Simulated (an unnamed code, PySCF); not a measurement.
This unnamed-code input computes a r2SCAN/def2-TZVPD energy:

Unnamed-code input:
```yaml
crystal:
  periodic: [false, false, false]
  atoms:
    - {symbol: K, position_ang: [-0.70539967, -0.28145487, -0.57490998]}
    - {symbol: O, position_ang: [1.48097262, 0.48588858, 1.20201230]}
    - {symbol: H, position_ang: [1.55481278, 1.46053390, 1.30719115]}
basis:
  gaussian:
    orbitals: def2-TZVPD
hamiltonian:
  xc: {name: r2SCAN}
magnetization: {spin_polarized: true, initial_magnetization: 2}
output: {forces: true}
```

**Question.** Write the same calculation for PySCF and say what it gives.

**Answer.** 
```python
from pyscf import gto, scf, dft

mol = gto.M(
    atom='''
    K    -0.70539967   -0.28145487   -0.57490998
    O     1.48097262    0.48588858    1.20201230
    H     1.55481278    1.46053390    1.30719115
    ''',
    basis='def2-tzvpd',
    charge=0,
    spin=2,
    verbose=4,
)

mf = dft.UKS(mol, xc='r2scan').density_fit(auxbasis='def2-universal-jkfit')
mf.grids.level = 4
mf.conv_tol = 1e-9
mf.max_cycle = 100
mf.max_memory = 1500
mf.kernel()
if not mf.converged:
    mf = mf.newton()
    mf.kernel(mf.make_rdm1())
for _ in range(2):
    mo, _, stable, _ = mf.stability(return_status=True)
    if stable:
        break
    mf.kernel(mf.make_rdm1(mo, mf.mo_occ))
mf.analyze()
```
It gives -675.60686 Eh, and the unnamed code -675.60682 Eh, a difference of 0.04 mEh, from the treatment of integrals and grids.
